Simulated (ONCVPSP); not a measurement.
# Building the ONCV potential for Am (PBEsol, fully relativistic).

- Element: Am
- Generator: ONCVPSP 4.0.1
- Type: optimised norm-conserving Vanderbilt (ONCV)
- Functional: PBEsol
- Relativity: fully relativistic
- Frozen core: [Xe] 4f14 5d10
- Valence charge: 17
- Reference configuration: 5f7 6s2 6p6 7s1 (charge +1)
- Partial waves: 6s+7s: rc 2.60 bohr, ncon 4, nbas 8, qcut 3.7 1/bohr, 2 projectors; 6p: rc 2.75 bohr, ncon 4, nbas 7, qcut 4.6 1/bohr, 2 projectors, debl 2.7 Ha; d scattering state at 0.28 Ha: rc 2.40 bohr, ncon 4, nbas 9, qcut 3.7 1/bohr, 2 projectors, debl 3.6 Ha; 5f: rc 1.50 bohr, ncon 4, nbas 8, qcut 12.1 1/bohr, 2 projectors, debl 2.2 Ha
- Local potential: polynomial inside 1.30 bohr (lpopt 5, dvloc0 2 Ha)
- Core correction: Teter function fitted to the true core (icmod 2), fcfact 0.65

Open shells are filled in proportion to 2j + 1.

In the d channel the program set the typed energies aside and used 0.050, 3.650 Ha (j = l + 1/2; the other j can differ).

All-electron outer shells of the reference configuration (PBEsol, scalar-relativistic, ld1.x):

```json
{"shell": "6s", "level (eV)": "-57.24", "outermost node (bohr)": "0.73", "outermost maximum (bohr)": "1.26"}
{"shell": "6p", "level (eV)": "-29.25", "outermost node (bohr)": "0.83", "outermost maximum (bohr)": "1.52"}
{"shell": "7s", "level (eV)": "-9.04", "outermost node (bohr)": "1.65", "outermost maximum (bohr)": "3.23"}
{"shell": "5f", "level (eV)": "-8.84", "outermost node (bohr)": "0.41", "outermost maximum (bohr)": "0.96"}
```

Calculated quality:

| Quantity | Value |
| --- | --- |
| Cutoffs needed | 53 Ha and 60 Ha (the cutoffs (Ha) at which the residual kinetic energy of the hardest occupied pseudo-wave falls to 1 and 0.1 mHa per electron) |
| Ghost test | ghosts flagged at negative energy: s at -46.9 eV; GHOST(+) flagged for p3/2 at 59.5 eV, p1/2 at 87.9 eV, d5/2 at 164.7 eV, d3/2 at 170.4 eV; a true bound ghost makes a file unfit for plane-wave use |
| Largest excitation error | +20 meV (all-electron minus pseudo) for 5f6 6s2 6p6 7s0, out of 4 test configurations |
| rms error of d²Exc/dni dnj | 7.85 mHa without and 2.96 mHa with the model core |

Generation and tests took about 11 s on one core of a shared server CPU.
